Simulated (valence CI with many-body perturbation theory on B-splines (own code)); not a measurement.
# Ds XCVIII: what the settings do

Computed by configuration interaction combined with many-body perturbation theory (CI+MBPT): three valence electrons over a frozen Dirac-Fock core [Ne], radial functions for each j: 6 s, 6 p, 5 d, 3 f, 1 g, with the one-electron correlation potential Σ1, the two-electron term Σ2, the three-electron term Σ3, Breit, model QED; selected CI, second order for the rest, scaled by the run's own slope (own B-spline code, finite nucleus).

The last digits are not significant, and no measured levels were compared; by estimate large intervals hold to a few tenths of a per cent, small ones and those within an open d or f shell to about a per cent.

The reference run has the lowest level (3s^2 3p1/2) J=1/2 and an ionisation energy of 18633.6 eV. Its largest variational space holds 2891 state functions.

Levels are named by their leading jj configuration (3d3/2^4 stands for four electrons in 3d with j = 3/2), which in mixed levels can hold well under half, so a name can repeat and another be missing. Letters in brackets count levels of one name in rising energy.

Reference levels: (3s 3p1/2^2) J=1/2 2602550, (3s^2 3p3/2) J=3/2 22029600, (3s 3p1/2 3p3/2) J=3/2 [a] 24172100, (3s 3p1/2 3p3/2) J=5/2 24427200, (3s 3p1/2 3p3/2) J=3/2 [b] 24612000, (3s 3p1/2 3p3/2) J=1/2 24835600, (3s^2 3d3/2) J=3/2 25275100, (3s 3p1/2 3d3/2) J=3/2 [a] 26954300, (3s 3p1/2 3d3/2) J=5/2 27233500, (3p1/2^2 3p3/2) J=3/2 27269700, (3s 3p1/2 3d3/2) J=1/2 27648400, (3s 3p1/2 3d3/2) J=3/2 [b] 27857500 cm⁻¹.

Q: Rank these changes by the mean size of the shift of these levels, smallest first.
A. screening of Σ1 on → off; scale of Σ1 1 → 0
B. correlating orbitals by l 3 3 3 2 1 → 2 2 1 1 0; natural orbitals for correlation on → off
C. correlating orbitals by l 3 3 3 2 1 → 4 5 1 2 2; size limit of the variational space 10000 → 1500
D. logarithmic knot step 0.27 → 0.4

A: D (24 cm⁻¹), C (97 cm⁻¹), A (2300 cm⁻¹), B (3100 cm⁻¹).

Timing: 5 timed runs behind this took 4.9 to 7 s of wall time each (median 6.2 s), on one thread of Arm Neoverse V2. The hosts were shared with other jobs.
